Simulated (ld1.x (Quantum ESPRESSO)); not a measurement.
# Os (Z = 76): PAW pseudisation with PBE, scalar-relativistic reference atom.

osmium, PAW, made with ld1.x (Quantum ESPRESSO) 7.5 (PBE, scalar-relativistic). Core [Kr] 4d10 4f14 5s2, reference 5p6 5d6 6s2 6p0. Waves: 6s (bound): rcut 2.00, rcutus 2.65 bohr; 6s channel at 3.6 Ry: rcut 2.00, rcutus 2.65 bohr; 5p (bound): rcut 1.55, rcutus 1.95 bohr; 6p (bound, empty): rcut 1.55, rcutus 1.95 bohr; 5d (bound): rcut 1.85, rcutus 2.30 bohr; 5d channel at -0.05 Ry: rcut 1.85, rcutus 2.30 bohr. Local part: all-electron potential smoothed inside 1.80 bohr (lloc = -1). Core correction: a·sin(br)/r model core inside 1.60 bohr. Augmentation charge: BESSEL, radius 1.70 bohr.

All-electron outer shells of the reference configuration (PBE, scalar-relativistic, ld1.x):

```json
{"shell": "5s", "level (eV)": "-91.55", "outermost node (bohr)": "0.51", "outermost maximum (bohr)": "0.91"}
{"shell": "4f", "level (eV)": "-51.98", "outermost node (bohr)": "–", "outermost maximum (bohr)": "0.40"}
{"shell": "5p", "level (eV)": "-50.84", "outermost node (bohr)": "0.55", "outermost maximum (bohr)": "1.03"}
{"shell": "5d", "level (eV)": "-6.25", "outermost node (bohr)": "0.60", "outermost maximum (bohr)": "1.36"}
{"shell": "6s", "level (eV)": "-6.15", "outermost node (bohr)": "1.20", "outermost maximum (bohr)": "2.48"}
{"shell": "6p", "level (eV)": "-1.27", "outermost node (bohr)": "1.44", "outermost maximum (bohr)": "3.56"}
```

**Question.** What does a ghost test show?

**Answer.** Ghost state, extra bound levels that the all-electron valence spectrum of the same l lacks: s at -82.5 eV (p not tested). A true bound ghost makes a file unfit for plane-wave use.

**Question.** Is the overlap operator S = 1 + Σ q|β⟩⟨β| positive definite (Bessel basis up to 400 Ry)?

**Answer.** No: its lowest eigenvalue is -0.752, in the p channel, so the generalised eigenproblem breaks down once the basis is large enough.

**Question.** Tests: 5p6 5d6 6s1 6p0; 5p6 5d6 6s0 6p0; 5p6 5d5 6s0 6p0; 5p6 5d7 6s1 6p0; 5p5 5d6 6s2 6p0; 5p6 5d6 6s1.5 6p0; 5p6 5d6 6s0 6p1. Which has the largest error in its energy relative to the reference configuration, and how large is it?

**Answer.** 5p5 5d6 6s2 6p0, with -289 meV (all-electron minus pseudo) on +56.92 eV.

Its overlap operator is not positive definite in a basis up to 400 Ry (lowest eigenvalue p -0.75), so the file is unfit for use: the generalised eigenproblem breaks down once the basis is large enough, and its test numbers describe a broken file.

The calculation behind this needed 2.7 s (wall time) on one thread (processor not recorded).
